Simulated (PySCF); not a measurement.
A GIAO shielding run with PySCF (density fitting, non-relativistic, gas phase) on `[SiH3]N1C[SiH2]N([SiH2]Cl)[SiH2]1`, CH11ClN2Si4:

```
$ OMP_NUM_THREADS=1 python probes_run.py task.json out

{"job": {"kind": "nmr", "xc": "PBE0", "basis": "pcSseg-1"}, "charge": 0, "multiplicity": 1}
Si    -2.955664     0.021391    -0.599203
N     -1.309956     0.004829    -0.066771
C     -1.085921     0.147070     1.364997
Si     0.779187     0.142335     1.727371
N      1.352793    -0.036498     0.096395
Si     2.992257    -0.117706    -0.415144
Cl     4.118118     0.174854     1.209825
Si     0.068310    -0.165366    -1.078183
H     -3.682016    -1.073565     0.055566
H     -2.904651    -0.147512    -2.046809
H     -3.572304     1.298034    -0.218469
H     -1.591929    -0.665792     1.894467
H     -1.553346     1.071984     1.715255
H      1.234712     1.411421     2.301389
H      1.184115    -1.008100     2.541087
H      3.296997    -1.438776    -0.959181
H      3.271268     0.942968    -1.378542
H      0.146871    -1.478309    -1.727661
H      0.201357     0.925990    -2.046749
```

Hardware: 1 thread of an Arm Neoverse V1, shared host. The job also computes population analyses, field gradients, ring-centre shieldings.

Question: How large is the calculation?

Answer: 104 electrons, 226 basis functions and 1286 auxiliary functions.

Question: How long does it take, and how much memory does it need?

Answer: 65 s of wall time, with 12 SCF cycles and 4 response iterations; peak memory 1.1 GiB. Times on a shared host scatter by some tens of per cent.
